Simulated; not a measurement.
Values are calculated unless marked as measured or tabulated.
Np LXV, 29 electrons, occupied as [Ar] 3d10 4s1.

Level of theory: scalar-relativistic Kohn-Sham, PBE, spin-polarised, spherical densities, finite nucleus; open shells are filled with parallel spins first (spin-orbit coupling, left out, can overturn this in heavy ions); Fermi nuclear charge, rms radius 5.7436 fm (a radial shooting solver on a logarithmic mesh with Libxc functionals).

Energy parts (eV):
| part | energy |
|---|---|
| total | -683695.57 |
| kinetic | 821928.23 |
| electron-nucleus | -1600026.35 |
| Hartree | 103199.92 |
| exchange-correlation | -8797.38 |

Orbitals (lengths in bohr, moments of r in powers of bohr; r(90%) holds 90 % of the orbital's charge):
orbital,occ.,eigenvalue (eV),<r^2>,<1/r>,r(90%)
1s up,1,-123121.7,0.0002540,125.0,0.0249
1s down,1,-123119.7,0.0002540,125.0,0.0249
2s up,1,-26361.95,0.003771,29.55,0.0879
2s down,1,-26360.74,0.003771,29.55,0.0879
2p up,3,-22530.86,0.003381,24.55,0.0859
2p down,3,-22529.70,0.003381,24.55,0.0859
3s up,1,-9458.415,0.02331,11.11,0.209
3s down,1,-9456.260,0.02330,11.11,0.209
3p up,3,-8382.517,0.02472,9.715,0.218
3p down,3,-8380.196,0.02470,9.718,0.218
3d up,5,-7508.396,0.02024,9.003,0.203
3d down,5,-7506.400,0.02023,9.005,0.203
4s up,1,-4732.333,0.08815,5.508,0.395
4s down,0,-4723.060,0.08802,5.512,0.395
4p up,0,-4322.938,0.09617,4.979,0.415
4p down,0,-4313.378,0.09599,4.984,0.415
5s up,0,-2838.953,0.2400,3.300,0.642

The highest occupied level is 4s up at -4732.3 eV. Spin moment in Bohr magnetons: 1. Summed over all electrons, <r^2> = 0.5137 bohr^2, which gives a Langevin (diamagnetic) susceptibility term of -0.407 x 10^-6 cm^3/mol. For comparison, the ionisation energy in NIST's Atomic Spectra Database is 4744 eV (theoretical). In exact Kohn-Sham theory the highest level is minus the ionisation energy; the functional's error, spin-orbit coupling or QED terms that a run lacks, the filling of open shells and the uncertainty of a tabulated value can all part the two. The spin density at the nucleus is 41303 e/bohr^3 (1s 122, 2s 35, 3s -28, 4s 41175). The density falls to 0.001 e/bohr^3 at r = 0.66 bohr. The electron density at the nucleus is 7.443e+06 e/bohr^3 (large components only).

The calculation behind this needed 0.16 s (wall time) on one thread (processor not recorded).
